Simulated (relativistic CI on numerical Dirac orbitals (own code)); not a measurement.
## Slater and spin-orbit integrals, Es XCII

These numbers are calculated, not measured: Dirac-Coulomb-Breit CI, orbitals from a KLI potential per configuration, a model potential for QED, unscaled Slater integrals (own radial code, finite nucleus).

Slater integrals F^k, G^k are unscaled and averaged over j, outside the closed core 1s2; ζ comes from projecting the Hamiltonian with its Breit term on Σ l·s of the shell.

- 2s2 2p4: F^2(2p,2p) = 1.9584e+06, ζ(2p) = 3.0805e+07 cm⁻¹; <r>(2p) = 0.04639, <r^2>(2p) = 0.002676 (bohr units).
- 2s 2p5: G^1(2s,2p) = 2.2133e+06, ζ(2p) = 3.0786e+07 cm⁻¹; <r>(2s) = 0.04931, <r^2>(2s) = 0.002949, <r>(2p) = 0.04642, <r^2>(2p) = 0.002679 (bohr units).
- 2s2 2p3 3s: F^2(2p,2p) = 1.9664e+06, ζ(2p) = 3.1066e+07, G^1(2p,3s) = 229490 cm⁻¹; <r>(2p) = 0.04621, <r^2>(2p) = 0.002655, <r>(3s) = 0.1197, <r^2>(3s) = 0.01654 (bohr units).

Averages of the first 10 configurations, taken without configuration mixing, which lowers the lowest level and can move excited configurations by several eV; other configurations of the list can lie among them:

```json
{"Configuration": "2s2 2p4", "Parity": "even", "States": "15", "Average energy above the lowest level (eV)": "3828.3"}
{"Configuration": "2s 2p5", "Parity": "odd", "States": "12", "Average energy above the lowest level (eV)": "8335.5"}
{"Configuration": "2p6", "Parity": "even", "States": "1", "Average energy above the lowest level (eV)": "12935.7"}
{"Configuration": "2s2 2p3 3s", "Parity": "odd", "States": "40", "Average energy above the lowest level (eV)": "20974.2"}
{"Configuration": "2s2 2p3 3p", "Parity": "even", "States": "120", "Average energy above the lowest level (eV)": "22282.7"}
{"Configuration": "2s2 2p3 3d", "Parity": "odd", "States": "200", "Average energy above the lowest level (eV)": "23226.7"}
{"Configuration": "2p5 3s", "Parity": "odd", "States": "12", "Average energy above the lowest level (eV)": "30003.0"}
{"Configuration": "2p5 3p", "Parity": "even", "States": "36", "Average energy above the lowest level (eV)": "31289.8"}
{"Configuration": "2p5 3d", "Parity": "odd", "States": "60", "Average energy above the lowest level (eV)": "32235.4"}
{"Configuration": "2s 2p4 3s", "Parity": "even", "States": "60", "Average energy above the lowest level (eV)": "25441.8"}
```

Cost: the calculation behind this took 1.7 s on one thread (processor not recorded).
